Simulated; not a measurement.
The same redistribution along the group B, Al, In.

Gas-phase electronic energies from the program, PBE0-D4/def2-TZVP geometries. CCSD(T)/CBS is the MP2 limit (def2-TZVPP, def2-QZVPP) plus CCSD(T) − MP2 in def2-TZVPP, frozen cores. This one scheme is used for every species. Functionals use def2-TZVPP. Elements past krypton have def2 core potentials. For In, Se outer-core shells are correlated without core-valence functions, which leaves a few kJ/mol of doubt a bond. Scalar relativity is left out up to krypton. Each species was taken in one conformer, which may not be the lowest.

| reaction | LDA (SPW92) (kJ/mol) | B2PLYP (kJ/mol) | CCSD(T)/CBS(def2) (kJ/mol) |
| --- | --- | --- | --- |
| `FB(F)[SeH]` + `C[SiH2][SiH2]Cl` → `FB(Cl)[SeH]` + `C[SiH2][SiH2]F` | 34 | 31 | 31 |
| `[F][Al]([F])[SeH]` + `C[SiH2][SiH2]Cl` → `[F][Al]([Cl])[SeH]` + `C[SiH2][SiH2]F` | -4 | -7 | -5 |
| `[F][In]([F])[SeH]` + `C[SiH2][SiH2]Cl` → `[F][In]([Cl])[SeH]` + `C[SiH2][SiH2]F` | -83 | -89 | -87 |

Largest T1 diagnostic: 0.015, for `[F][In]([F])[SeH]`.

Wall times of runs on species here (5 to 11 atoms): PBE0-D4/def2-TZVPP single point (8 runs), 1.4 to 8.5 s each; PBE0-D4/def2-TZVP vibrational analysis (8 runs), 52 s to 7.8 min each. They ran on 2 to 4 threads of AMD EPYC 7B13 or AMD EPYC 7R13 (where recorded). Some hosts were shared, so the times are rough. The program was a development build.
